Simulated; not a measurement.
Geometry optimisation, RKS PBE-D4/def2-SVP.

Input:

```yaml
crystal:
  periodic: [false, false, false]
  atoms:
    - { symbol: Si, position_ang: [-0.558171, 0.15346, -0.041457] }
    - { symbol: H, position_ang: [0.60631, 0.488159, -0.849018] }
    - { symbol: O, position_ang: [-0.414711, -1.437454, 0.488062] }
    - { symbol: C, position_ang: [0.691859, -1.889276, 1.242211] }
    - { symbol: H, position_ang: [-1.805246, 0.169085, -0.868322] }
    - { symbol: H, position_ang: [-0.646387, 1.115784, 1.111512] }
    - { symbol: H, position_ang: [0.404253, 2.272047, -1.538599] }
    - { symbol: O, position_ang: [-0.410452, 2.806894, -1.572635] }
    - { symbol: H, position_ang: [1.668723, -1.590166, 0.790318] }
    - { symbol: H, position_ang: [0.671204, -1.506639, 2.291583] }
    - { symbol: H, position_ang: [0.667193, -2.999463, 1.285403] }
    - { symbol: H, position_ang: [-0.874575, 2.417568, -2.338859] }
basis:
  gaussian: { orbitals: def2-SVP }
hamiltonian:
  xc: pbe
  dispersion: d4
relax:
  f_tol: 0.03
  max_steps: 50
output:
  orbitals: {}
```

Command:

```bash
$ dft run input.yaml --threads 2 --pin off --max-ram 3072MiB --backend cpu --events-out ev --progress --plain --runs-dir out
```

Question: Where does it end, and by what steps?

Answer: The forces met the threshold. The force dipped under the threshold on the way, but the program's further checks kept it going. After 23 steps the energy has fallen by 0.086 eV; H7 moved furthest, 0.72 Å.

```json
{"step": "0", "energy less start (eV)": "0.0000", "largest force component (eV/Å)": "0.877", "accepted": "yes"}
{"step": "1", "energy less start (eV)": "0.0790", "largest force component (eV/Å)": "2.415", "accepted": "no"}
{"step": "2", "energy less start (eV)": "-0.0349", "largest force component (eV/Å)": "0.628", "accepted": "yes"}
{"step": "3", "energy less start (eV)": "-0.0533", "largest force component (eV/Å)": "0.419", "accepted": "yes"}
{"step": "4", "energy less start (eV)": "-0.0373", "largest force component (eV/Å)": "1.225", "accepted": "no"}
{"step": "5", "energy less start (eV)": "-0.0668", "largest force component (eV/Å)": "0.159", "accepted": "yes"}
{"step": "6", "energy less start (eV)": "-0.0734", "largest force component (eV/Å)": "0.072", "accepted": "yes"}
{"step": "7", "energy less start (eV)": "-0.0797", "largest force component (eV/Å)": "0.069", "accepted": "yes"}
{"step": "8", "energy less start (eV)": "-0.0821", "largest force component (eV/Å)": "0.047", "accepted": "yes"}
{"step": "9", "energy less start (eV)": "-0.0661", "largest force component (eV/Å)": "1.037", "accepted": "no"}
{"step": "10", "energy less start (eV)": "-0.0831", "largest force component (eV/Å)": "0.041", "accepted": "yes"}
{"step": "11", "energy less start (eV)": "-0.0824", "largest force component (eV/Å)": "0.339", "accepted": "no"}
{"step": "12", "energy less start (eV)": "-0.0827", "largest force component (eV/Å)": "0.115", "accepted": "no"}
{"step": "13", "energy less start (eV)": "-0.0835", "largest force component (eV/Å)": "0.010", "accepted": "yes"}
{"step": "14", "energy less start (eV)": "-0.0840", "largest force component (eV/Å)": "0.067", "accepted": "yes"}
{"step": "15", "energy less start (eV)": "-0.0838", "largest force component (eV/Å)": "0.207", "accepted": "no"}
{"step": "16", "energy less start (eV)": "-0.0845", "largest force component (eV/Å)": "0.016", "accepted": "yes"}
{"step": "17", "energy less start (eV)": "-0.0848", "largest force component (eV/Å)": "0.037", "accepted": "yes"}
{"step": "18", "energy less start (eV)": "-0.0850", "largest force component (eV/Å)": "0.133", "accepted": "yes"}
{"step": "19", "energy less start (eV)": "-0.0854", "largest force component (eV/Å)": "0.052", "accepted": "yes"}
{"step": "20", "energy less start (eV)": "-0.0856", "largest force component (eV/Å)": "0.004", "accepted": "yes"}
{"step": "21", "energy less start (eV)": "-0.0857", "largest force component (eV/Å)": "0.095", "accepted": "yes"}
{"step": "22", "energy less start (eV)": "-0.0859", "largest force component (eV/Å)": "0.031", "accepted": "yes"}
{"step": "23", "energy less start (eV)": "-0.0859", "largest force component (eV/Å)": "0.023", "accepted": "yes"}
```

```xyz
12
Properties=species:S:1:pos:R:3
Si -0.489 0.100 -0.196
H 0.710 0.263 -1.104
O -0.430 -1.456 0.469
C 0.650 -1.874 1.269
H -1.783 0.108 -0.943
H -0.423 1.103 0.926
H 0.230 2.897 -1.228
O -0.678 2.574 -1.380
H 1.622 -1.862 0.718
H 0.780 -1.242 2.182
H 0.468 -2.916 1.605
H -0.657 2.305 -2.318
```

Whether the end is a true minimum wasn't checked by a vibrational analysis.

Time of the run: 43 s on 2 threads of AMD EPYC 7R13 Processor (Zen 3), with other jobs on the host, peak memory 0.15 GiB.
